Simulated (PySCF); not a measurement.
Ground-state electric properties of a mixed set of molecules.

All values: PBE0/pcSseg-1 (PySCF) at PBE0-D3(BJ)/def2-SVP geometries, gas phase, one conformer each. The calculation is non-relativistic, for selenium too.

(1) Rank by HOMO–LUMO gap, highest first.
A. `[SiH3]n1cccc1`
B. `[SiH3]S[SiH2]P`
C. `C=C(CC)c1nc(C)ns1`
D. `C=C(C)[SiH3]`
E. `CB(C)(C)<-O`
F. `[se]1ccc(C)c1`

(2) Rank by the lowest Hirshfeld charge on any atom, highest value first.
A. `C(C(=C)c1snc(n1)C)C`
B. `Cc1cc[se]c1`
C. `[SiH3]S[SiH2]P`

(3) Rank by HOMO energy, highest first.
A. `[SiH3]S[SiH2]P`
B. `CB(C)(C)<-O`
C. `C=C(CC)c1nc(C)ns1`
D. `[SiH3]n1cccc1`
E. `Cc1cc[se]c1`
F. `CC([SiH3])=C`

Answers

(1) E (7.86 eV), D (7.38 eV), B (6.96 eV), A (6.51 eV), F (6.19 eV), C (5.29 eV).

(2) B (-0.112 e), C (-0.170 e), A (-0.204 e).

(3) D (-6.23 eV), E (-6.63 eV), C (-7.16 eV), A (-7.34 eV), F (-7.59 eV), B (-7.77 eV).

All values together:

```csv
SMILES,formula,μ (D),HOMO (eV),LUMO (eV),lowest IAO charge (e),highest IAO charge (e),lowest Hirshfeld charge (e),highest Hirshfeld charge (e)
C=C(C)[SiH3],C3H8Si,0.75,-7.59,-0.20,-0.411 (C),+0.581 (Si),-0.114 (C),+0.300 (Si)
[SiH3]S[SiH2]P,H7PSSi2,1.16,-7.34,-0.38,-0.408 (S),+0.514 (Si),-0.170 (S),+0.285 (Si)
Cc1cc[se]c1,C5H6Se,0.76,-6.63,-0.44,-0.414 (C),+0.381 (Se),-0.112 (C),+0.125 (Se)
CB(C)(C)<-O,C3H11BO,3.45,-7.77,0.09,-0.561 (C),+0.382 (H),-0.213 (C),+0.205 (H)
[SiH3]n1cccc1,C4H7NSi,1.44,-6.23,0.28,-0.343 (N),+0.733 (Si),-0.108 (N),+0.380 (Si)
C=C(CC)c1nc(C)ns1,C7H10N2S,1.84,-7.16,-1.87,-0.466 (N),+0.438 (S),-0.204 (N),+0.152 (S)
```

Conformers: `[SiH3:1][S:2][SiH2:3][PH2:4]` with Si1–S2–Si3–P4 -57°, S2–Si3–P4–H 57° and -38°; `[CH2:1]=[C:2]([CH2:3][CH3:4])[c:5]1[n:6][c:7]([CH3:8])[n:9][s:10]1` with C1–C2–C3–C4 110°, C1–C2–C5–N6 168°.

Timing: 6 timed runs behind this (PBE0/pcSseg-1 NMR shielding; inputs of 11 to 20 atoms) needed 11 to 87 s of wall time each (median 15 s), on one thread of Arm Neoverse V1 (where recorded). Some hosts were shared, so the times are rough.
